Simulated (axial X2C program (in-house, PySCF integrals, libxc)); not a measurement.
# Spin–orbit effects down a group: molecules with Ga, HF

Calculated with an in-house all-electron X2C program for linear molecules (integrals from PySCF), spin-free (one-electron X2C) or two-component (2c: spin–orbit coupling with atomic mean-field Coulomb and Gaunt terms, which also bring small scalar terms), in Dyall basis sets with cores contracted in-house; open shells are unrestricted.

Basis sets: At dyall-cv3z, Br dyall-cv3z, Cl dyall-av3z, F dyall-av3z, Ga dyall-cv3z, I dyall-cv3z.

```tsv
molecule	spin-free state	Re (Å)	ωe (cm⁻¹)	De (eV)	2c state	Re 2c (Å)	ωe 2c (cm⁻¹)	De 2c (eV)
GaF	M_S = 0, Λ = 0	1.762	645.3	4.19	Ω = 0	1.763	645.0	n/a
GaCl	?	?	?	?	?	?	?	?
GaBr	M_S = 0, Λ = 0	2.391	255.6	3.19	Ω = 0	2.392	255.3	n/a
GaI	M_S = 0, Λ = 0	2.632	203.9	2.67	Ω = 0	2.635	203.1	n/a
GaAt	M_S = 0, Λ = 0	2.715	182.2	2.40	Ω = 0	2.735	176.7	n/a
```

(1) Estimate the 2c Re and ωe of GaCl as the mean of its neighbours in the table.

Each entry is the lowest single determinant of a limited PBE0 search at one distance. De goes to single-determinant-based atoms at the same level (for ions the charge split of lowest energy) and is withheld (n/a) where an atom does not fit its ground term or J level. Main or longest-lived isotopes.

Results:

(1) Re ≈ 2.077 Å, ωe ≈ 450.1 cm⁻¹. The HF runs give the row below, so the estimate misses by -0.155 Å and 96.0 cm⁻¹.

```csv
molecule,spin-free state,Re (Å),ωe (cm⁻¹),De (eV),2c state,Re 2c (Å),ωe 2c (cm⁻¹),De 2c (eV)
GaCl,"M_S = 0, Λ = 0",2.231,354.3,3.58,Ω = 0,2.232,354.1,n/a
```

Cost: 10 timed runs behind this (inputs of 2 atoms) took 0.97 to 7.2 s of wall time each (median 2 s), on one thread of various Arm Neoverse and Intel Xeon processors. The hosts were shared, so the times are rough.
